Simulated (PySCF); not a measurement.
C6H5CuO (SMILES [O+]#[C-]->[Cu+].c1cc[cH-]c1), singlet, at a GFN2-xTB geometry (such geometries of metal compounds can be far from the true shape). Base run: PySCF with DF-HF/6-31G.

The PySCF input:
```python
from pyscf import gto, scf

mol = gto.Mole()
mol.atom = '''
    Cu    0.18570993    0.08131519    0.31045826
    C    -1.69158748   -0.52365510   -0.52738324
    C    -0.70150524   -1.47033567   -0.87167620
    C     0.28648960   -0.81046375   -1.63550854
    C    -0.09297826    0.54404009   -1.76328993
    C    -1.31549713    0.72129759   -1.07843083
    H    -2.61114127   -0.73229888   -0.00827553
    H    -0.73605161   -2.52519129   -0.66032254
    H     1.13508477   -1.27547793   -2.10692370
    H     0.41642099    1.28977982   -2.34892538
    H    -1.89887404    1.62548294   -1.05188948
    O     1.63071372    0.71402643    2.72612537
    C     1.05895574    0.46367574    1.77029609
'''
mol.basis = '6-31g'
mol.verbose = 4
mol.build()

mf = scf.RHF(mol)
mf = mf.density_fit(auxbasis='def2-universal-jkfit')
mf.kernel()
```

Variants of this job, named by their change:

```csv
change,ΔE vs base (µEh),SCF cycles
base,0.0,11
diis = off; damp = 0.6 (with mf.diis_start_cycle = 200; with mf.max_cycle = 150),0.0,33
level_shift = 0.5 (with mf.max_cycle = 100),0.0,18
level_shift = 1.0 (with mf.max_cycle = 100),0.0,29
diis_space = 20,0.0,11
conv_tol = 1e-4,1.5,6
diis_space = 12,0.0,11
init_guess = huckel,0.0,12
conv_tol = 1e-12,0.0,27
level_shift = 0.3 (with mf.max_cycle = 100),0.0,15
solver = newton; init_guess = 1e,0.0,-
solver = newton,0.0,-
conv_tol = 1e-7,0.0,9
```
